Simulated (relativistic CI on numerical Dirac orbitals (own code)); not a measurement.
Forbidden lines of Cm29+

Method of calculation: Dirac-Coulomb-Breit CI, KLI orbitals optimised for each configuration, model QED, unscaled Slater integrals (own radial code, finite nucleus).

CI space (outside the closed core [Kr] 4d10): 4f14 5s2 5p5, 4f14 5s 5p6, 4f14 5s2 5p4 5d, 4f14 5s 5p5 5d, 4f14 5s2 5p4 5f, 4f14 5s2 5p4 5g, 4f14 5s 5p5 5f, 4f13 5s2 5p6, 4f14 5p6 5d, 4f14 5s2 5p4 6s, 4f14 5s 5p4 5d2, 4f14 5s 5p5 5g, 4f14 5s2 5p3 5d 5f. Double excitations out of closed p, d and f shells are left out; levels of such configurations are missing from the list, as are those of other unlisted configurations, and high levels can miss mixing partners.

```
λ vac (nm)                        Lower                          Upper  Type   A (s⁻¹)  log gf
    4.5459   4f14 5s2 5p4 5d 4F_9/2 [9]  4f14 5s 5p4 5d2 4H_13/2 [129]    E2  3.40e+07   -3.83
    12.940   4f14 5s2 5p4 5d 2F_7/2 [8]    4f14 5s2 5p4 5d 2F_7/2 [27]    E2  9.76e+04   -5.71
    12.940   4f14 5s2 5p4 5d 2F_7/2 [8]    4f14 5s2 5p4 5d 2F_7/2 [27]    M1  6.89e+05   -4.86
    13.055   4f14 5s2 5p4 5d 4F_9/2 [9]    4f14 5s2 5p4 5d 2F_7/2 [27]    E2  3.11e+05   -5.20
    13.055   4f14 5s2 5p4 5d 4F_9/2 [9]    4f14 5s2 5p4 5d 2F_7/2 [27]    M1  2.16e+06   -4.36
    13.392   4f14 5s2 5p4 5d 4D_3/2 [3]    4f14 5s2 5p4 5d 2G_7/2 [18]    E2  1.32e+05   -5.55
    13.545   4f14 5s2 5p4 5d 2F_7/2 [8]    4f14 5s2 5p4 5d 2G_9/2 [25]    E2  3.52e+05   -5.01
    13.545   4f14 5s2 5p4 5d 2F_7/2 [8]    4f14 5s2 5p4 5d 2G_9/2 [25]    M1  5.88e+05   -4.79
    13.617   4f14 5s2 5p4 5d 2F_7/2 [8]    4f14 5s2 5p4 5d 2F_5/2 [24]    M1  3.97e+06   -4.18
    13.651   4f14 5s2 5p4 5d 4D_5/2 [4]    4f14 5s2 5p4 5d 2G_7/2 [18]    E2  2.87e+05   -5.19
    13.651   4f14 5s2 5p4 5d 4D_5/2 [4]    4f14 5s2 5p4 5d 2G_7/2 [18]    M1  4.24e+05   -5.02
    13.671   4f14 5s2 5p4 5d 4F_9/2 [9]    4f14 5s2 5p4 5d 2G_9/2 [25]    E2  5.19e+05   -4.84
    13.671   4f14 5s2 5p4 5d 4F_9/2 [9]    4f14 5s2 5p4 5d 2G_9/2 [25]    M1  2.56e+06   -4.14
    13.902   4f14 5s2 5p4 5d 2F_7/2 [6]    4f14 5s2 5p4 5d 2G_7/2 [18]    E2  5.43e+05   -4.90
    13.902   4f14 5s2 5p4 5d 2F_7/2 [6]    4f14 5s2 5p4 5d 2G_7/2 [18]    M1  2.60e+06   -4.22
    13.907     4f14 5s2 5p5 2P°_3/2 [1]       4f14 5s2 5p5 2P°_1/2 [2]    E2  1.33e+06   -5.11
    13.907     4f14 5s2 5p5 2P°_3/2 [1]       4f14 5s2 5p5 2P°_1/2 [2]    M1  6.17e+06   -4.45
    14.197   4f14 5s2 5p4 5d 2F_7/2 [8]    4f14 5s2 5p4 5d 4D_7/2 [19]    E2  1.72e+05   -5.38
    14.197   4f14 5s2 5p4 5d 2F_7/2 [8]    4f14 5s2 5p4 5d 4D_7/2 [19]    M1  1.82e+06   -4.36
    14.336   4f14 5s2 5p4 5d 4F_9/2 [9]    4f14 5s2 5p4 5d 4D_7/2 [19]    E2  4.40e+05   -4.96
    14.336   4f14 5s2 5p4 5d 4F_9/2 [9]    4f14 5s2 5p4 5d 4D_7/2 [19]    M1  2.51e+06   -4.21
    14.390  4f14 5s2 5p4 5d 2D_5/2 [11]    4f14 5s2 5p4 5d 2F_7/2 [27]    E2  4.51e+05   -4.95
    14.390  4f14 5s2 5p4 5d 2D_5/2 [11]    4f14 5s2 5p4 5d 2F_7/2 [27]    M1  6.32e+05   -4.80
    14.909   4f14 5s2 5p4 5d 2D_3/2 [7]    4f14 5s2 5p4 5d 2G_7/2 [18]    E2  1.31e+05   -5.46
    15.080  4f14 5s2 5p4 5d 2P_3/2 [12]    4f14 5s2 5p4 5d 2F_7/2 [27]    E2  1.51e+05   -5.38
    15.233  4f14 5s2 5p4 5d 2D_5/2 [11]    4f14 5s2 5p4 5d 2F_5/2 [24]    M1  2.10e+06   -4.36
    15.594  4f14 5s2 5p4 5d 2D_5/2 [13]    4f14 5s2 5p4 5d 2F_7/2 [27]    M1  1.65e+05   -5.32
    15.963  4f14 5s2 5p4 5d 2D_5/2 [11]    4f14 5s2 5p4 5d 4D_7/2 [19]    M1  3.93e+05   -4.92
    16.482  4f14 5s2 5p4 5d 2D_5/2 [13]    4f14 5s2 5p4 5d 2G_9/2 [25]    E2  1.20e+05   -5.31
    17.459  4f14 5s2 5p4 5d 2D_5/2 [13]    4f14 5s2 5p4 5d 4D_7/2 [19]    M1  1.41e+06   -4.29
```

Terms are leading LS components. Brackets give the number of a level in order of energy, since labels repeat. The list gives strong lines, with weight on those to low levels, among the lowest 200 of 748 levels, so that lines to higher ones, which can be the strongest, are missing. Levels whose partners in the same complex of configurations lie outside the list can be far off, and so can their lines. Rates are taken at the computed energies, electric ones in the length gauge.

At this charge energies of transitions that change n are usually good to better than 1 %, and those within a shell (Δn = 0) to a few per cent.

LS names give the leading component of a level, which can be under half, so a name can repeat, a term be missing and a line seem to break the LS rules.

The calculation behind this took 0.83 s of wall time on one thread of Intel Xeon 6975P-C (Granite Rapids). The host was shared, so the time is rough.
